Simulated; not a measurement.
The numbers below are computed, except where a source is named.
Species: the bohrium ion Bh13+. Configuration: [Rn] 5f8.

Level of theory: Dirac Kohn-Sham, LB94 model potential, spin-unpolarised, spherical densities, finite nucleus; open shells fill j = l - 1/2 first; Fermi nuclear charge, rms radius 5.97 fm (estimated from 0.836 A^(1/3) + 0.57 fm) (a radial shooting solver on a logarithmic mesh with Libxc functionals).

Energy parts (Ry):
kinetic: 113963.9494
electron-nucleus: -224682.1252
Hartree: 28499.6342
(The LB94 potential has no energy functional, so no total or exchange-correlation energy is given.)

Orbitals (lengths in bohr, moments of r in powers of bohr; <r^-3> diverges for s and p1/2):
orbital,occ.,eigenvalue (Ry),<r^4>,<r^-3>,<r^2>,<1/r>,small-component weight
1s1/2,2,-12495.69,8.289e-08,-,0.0001648,166.4,1.84e-01
2s1/2,2,-2500.924,0.00001026,-,0.002358,43.86,4.48e-02
2p1/2,2,-2433.525,5.474e-06,-,0.001546,44.27,4.53e-02
2p3/2,4,-1812.482,0.00001436,62420,0.002696,27.26,3.53e-02
3s1/2,2,-676.0769,0.0003667,-,0.01546,15.55,1.57e-02
3p1/2,2,-643.1722,0.0002988,-,0.01358,15.56,1.57e-02
3p3/2,4,-494.7258,0.0005982,16580,0.01954,11.04,1.28e-02
3d3/2,4,-442.3991,0.0003640,2997,0.01438,10.94,1.27e-02
3d5/2,6,-415.6064,0.0004367,2073,0.01591,10.20,1.20e-02
4s1/2,2,-201.8971,0.006989,-,0.06993,6.637,6.00e-03
4p1/2,2,-186.0404,0.006793,-,0.06814,6.562,5.94e-03
4p3/2,4,-144.6438,0.01237,4729,0.09258,5.015,4.78e-03
4d3/2,4,-119.5518,0.01193,831.9,0.08863,4.853,4.57e-03
4d5/2,6,-112.5400,0.01384,555.6,0.09572,4.591,4.33e-03
4f5/2,6,-79.62928,0.01176,149.5,0.08330,4.378,3.99e-03
4f7/2,8,-77.59535,0.01260,136.5,0.08645,4.280,3.89e-03
5s1/2,2,-63.92069,0.1026,-,0.2720,3.088,2.26e-03
5p1/2,2,-57.00024,0.1132,-,0.2836,2.990,2.16e-03
5p3/2,4,-45.23096,0.2038,1336,0.3815,2.383,1.69e-03
5d3/2,4,-34.95970,0.2710,212.6,0.4325,2.192,1.48e-03
5d5/2,6,-33.20589,0.3141,139.4,0.4661,2.087,1.39e-03
6s1/2,2,-24.29948,1.469,-,1.039,1.454,7.46e-04
6p1/2,2,-21.67391,1.817,-,1.152,1.370,6.80e-04
5f5/2,6,-21.09904,0.6006,28.58,0.6197,1.759,1.03e-03
5f7/2,2,-20.72031,0.6427,25.85,0.6415,1.723,9.99e-04
6p3/2,4,-18.62434,3.106,349.7,1.514,1.140,5.36e-04
6d3/2,0,-15.00158,5.018,50.71,1.916,1.002,4.34e-04
6d5/2,0,-14.58146,5.627,33.81,2.032,0.9676,4.13e-04
7s1/2,0,-12.85761,13.90,-,3.249,0.7987,3.12e-04

The highest occupied level is 6p3/2 at -253.40 eV. The electron density at the nucleus is 2.25e+07 e/bohr^3. The density falls to 0.001 e/bohr^3 at r = 2.34 bohr. Summed over all electrons, <r^2> = 25.68 bohr^2, which gives a Langevin (diamagnetic) susceptibility term of -20.3 x 10^-6 cm^3/mol.

The run behind this took 0.15 s of wall time on one thread (processor not recorded).
